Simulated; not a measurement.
Reactions of `C[SiH]`.

Gas-phase electronic energies from the program, PBE0-D4/def2-TZVP geometries. CBS: MP2 limit from def2 TZ/QZ plus the TZ coupled-cluster correction, frozen cores. Small cases extrapolate CCSD(T) itself. DFT in def2-TZVPP. One conformer a species, not always the lowest.

```
                                                           reaction  CCSD(T)/CBS(def2) (eV)
                        `C[SiH]` + `O[SiH3]` → `[SiH]O[SiH3]` + CH₄                   -1.59
`C[SiH]` + `[CH3][Al]([OH])[OH]` → `C[O][Al]([CH3])[OH]` + `[SiH2]`                    1.08
                       `C[SiH]` + `C=C(C)C` → `CC=C(C)C` + `[SiH2]`                    0.41
                                    `C[SiH]` + H₂O → `O[SiH]` + CH₄                       ?
```

(1) Fill in the missing values. (An estimate is asked.)

Largest T1 diagnostic: 0.016, for `O[SiH]`.

Extrapolated directly: `C[SiH]` + H₂O → `O[SiH]` + CH₄.

Answers

(1) The program gave: `C[SiH]` + H₂O → `O[SiH]` + CH₄: -1.47 eV.

Wall times of runs on species here (3 to 15 atoms): PBE0-D4/def2-TZVPP single point (11 runs), 0.2 to 3.2 s each; PBE0-D4/def2-TZVP vibrational analysis (11 runs), 0.8 s to 3.7 min each. They ran on 2 to 4 threads of Arm Neoverse V1 or Arm Neoverse V2 (where recorded). Some hosts were shared, and the program was a development build.
